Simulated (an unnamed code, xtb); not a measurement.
One start relaxed at several levels (xtb for GFN2-xTB, else the unnamed code in def2-TZVP; correlated levels with the program's default frozen cores; the unnamed code runs restricted): [BHF]+, start shape: linear.

```xyz
3

B      0.0274     0.0580     0.0611
H      0.3905     0.8278     0.8713
F     -0.4179    -0.8858    -0.9324
```
Charge +1, spin multiplicity 1.

Bonds are judged by distance (1.2 times the sum of covalent radii, 1.32 for bridging hydrogen, 1.5 where pieces are held stiffly; atoms across a flat four-ring of two O, N, S or halogen bridges, and doubly bridged s-block atoms, are not joined).

```csv
level,first stationary point,lowering from it (kcal/mol),final structure,point group,B–F bonds (Å),B–H bonds (Å),lowest mode (cm⁻¹),"rough cost (core-s, shared machine)"
GFN2-xTB,minimum,0.0,"same bonds, linear",C∞v,1.198,1.174,613,-
HF,minimum,0.0,"same bonds, linear",C∞v,1.201,1.169,793,7
r2SCAN,minimum,0.0,"same bonds, linear",C∞v,1.216,1.178,735,10
MP2,minimum,0.0,"same bonds, linear",C∞v,1.218,1.175,750,20
CCSD(T),minimum,0.0,"same bonds, linear",C∞v,1.218,[?],[?],80
```

Task: Estimate the withheld CCSD(T) entries.

Result: 
- CCSD(T), B–H bonds (Å): 1.179
- CCSD(T), lowest mode (cm⁻¹): 740
